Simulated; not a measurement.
Reactions of `OB(Cl)Cl`.

Isolated molecules relaxed with PBE0-D4/def2-TZVP; ΔE leaves out vibrations. CBS: MP2 limit from def2 TZ/QZ plus the TZ coupled-cluster correction, frozen cores. Small cases extrapolate CCSD(T) itself. Functionals use def2-TZVPP. B3LYP here is the variant with VWN-RPA as its local correlation; programs differ in this. No spin–orbit coupling; open shells (•) take unrestricted orbitals. Spin–orbit coupling would lower the free atoms: a little for B, Cl, O. For Ge outer-core shells are correlated without core-valence functions, so the limit isn't a true one: a few kJ/mol of doubt a bond, and 10 to 20 or more in all where bonds break to atoms. Scalar relativity is left out up to krypton. One conformer a species, not always the lowest.

```
                                                             reaction  B3LYP-D4 (kJ/mol)  CCSD/CBS(def2) (kJ/mol)  CCSD(T)/CBS(def2) (kJ/mol)
                                 `OB(Cl)Cl` + `BS` → `BSB(O)Cl` + HCl                 40                       38                          36
                                  `OB(Cl)Cl` + NH₃ → `NB(Cl)Cl` + H₂O                  6                        4                           4
                                   `OB(Cl)Cl` + H₂O → `OB(O)Cl` + HCl                -50                      -49                         -46
`OB(Cl)Cl` + `N[SiH2][GeH2][SH]` → `N[SiH2]B(O)Cl` + `[SH][GeH2][Cl]`                 35                       35                          36
                   `OB(Cl)Cl` + `C=C[SiH3]` → `C=C[SiH2]B(O)Cl` + HCl                 98                       98                          96
                                 `OB(Cl)Cl` + H• → `[O]B(Cl)Cl`• + H₂                 27                       52                          56
    `OB(Cl)Cl` + `N=C[SiH2][SiH2]N` → `N=CB(O)Cl` + `N[SiH2][SiH2]Cl`                -28                      -33                         -31
                          `OB(Cl)Cl` + `N=C=O` → `O=C=NB(Cl)Cl` + H₂O                 32                       33                          32
                                       `OB(Cl)Cl` + H₂ → `OBCl` + HCl                 53                       48                          53
                                    `OB(Cl)Cl` → B• + 2 Cl• + H• + O•               1918                     1887                        1933
```

Largest T1 diagnostic: 0.019, for `[O]B(Cl)Cl`•.

Extrapolated directly: `OB(Cl)Cl` + H₂ → `OBCl` + HCl; `OB(Cl)Cl` → B• + 2 Cl• + H• + O•.

Wall-clock times of runs on species here (2 to 13 atoms): PBE0-D4/def2-TZVPP single point (21 runs), 0.05 to 10 s each on 2 to 4 threads; B3LYP-D4/def2-TZVPP single point (21 runs), 0.1 to 11 s each on 2 to 4 threads; PBE0-D4/def2-TZVP relaxation (21 runs), 0.15 s to 2 min each on 2 to 4 threads; CCSD(T)/def2-TZVPP single point (21 runs), 0.1 s to 7.2 min each on 2 to 4 threads, plus one NVIDIA H100 GPU for 2 of the runs; PBE0-D4/def2-TZVP vibrational analysis (18 runs), 0.15 s to 4 min each on 2 to 4 threads. They ran on various AMD EPYC, Arm Neoverse and Intel Xeon processors (where recorded). Some hosts and some GPUs were shared, and the program was a development build.
